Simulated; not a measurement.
`BC([SiH3])Br` + `FC[SiH2]F` → `B[SiH2]CF` + `FC([SiH3])Br`  (redistribution)

Program: an electronic-structure code. Geometries: PBE0-D4/def2-TZVP. ΔE: electronic, gas phase. CBS: MP2 limit from def2 TZ/QZ plus the TZ coupled-cluster correction, frozen cores. DFT in def2-TZVPP. B3LYP here is the variant with VWN-RPA as its local correlation; programs differ in this. For Br outer-core shells are correlated without core-valence functions, which leaves a few kJ/mol of doubt a bond. Scalar relativity is left out up to krypton. One conformer a species, not always the lowest.

Problem. Is it downhill or uphill in electronic energy at CCSD(T)/CBS, and by how much? (Estimate.)

Solution. The calculation gave: Uphill: ΔE = +2.90 eV.

Problem. What do these levels give: PBE0-D4, B3LYP-D4, PBE, B3LYP, HF/def2-TZVPP, SCS-MP2/def2-TZVPP, CCSD/def2-TZVPP, CCSD(T)/def2-TZVPP, HF/def2-QZVPP, SCS-MP2/def2-QZVPP, HF/CBS(def2), CCSD/CBS(def2)? (An estimate is asked.)

Solution. The program gave: PBE0-D4 2.72, B3LYP-D4 2.77, PBE 2.59, B3LYP 2.74, HF/def2-TZVPP 2.89, SCS-MP2/def2-TZVPP 2.97, CCSD/def2-TZVPP 2.87, CCSD(T)/def2-TZVPP 2.86, HF/def2-QZVPP 2.91, SCS-MP2/def2-QZVPP 3.01, HF/CBS(def2) 2.92, CCSD/CBS(def2) 2.91 eV.

Largest T1 diagnostic among the species: 0.012.

The D4 term adds +0.04 eV with B3LYP and +0.02 eV with PBE0; it sums over pairs of atoms, weighted by their polarisabilities, and B3LYP, whose exchange is more repulsive, gets the larger term. From PBE to PBE0 (25 % exact exchange), in def2-TZVPP and without D4, ΔE moves by +0.12 eV.

Wall times of runs on species here (8 to 10 atoms): PBE0-D4/def2-TZVPP single point (4 runs), 2.6 to 3.2 s each on 2 to 4 threads; MP2/def2-QZVPP single point (4 runs), 16 to 22 s each on 2 to 4 threads; PBE0-D4/def2-TZVP relaxation (4 runs), 22 to 60 s each on 2 to 4 threads; PBE0-D4/def2-TZVP vibrational analysis (2 runs), 1.7 to 1.9 min each on 2 threads. They ran on Arm Neoverse V1 or Arm Neoverse V2. The hosts were shared, so the times are rough. The program was a development build.
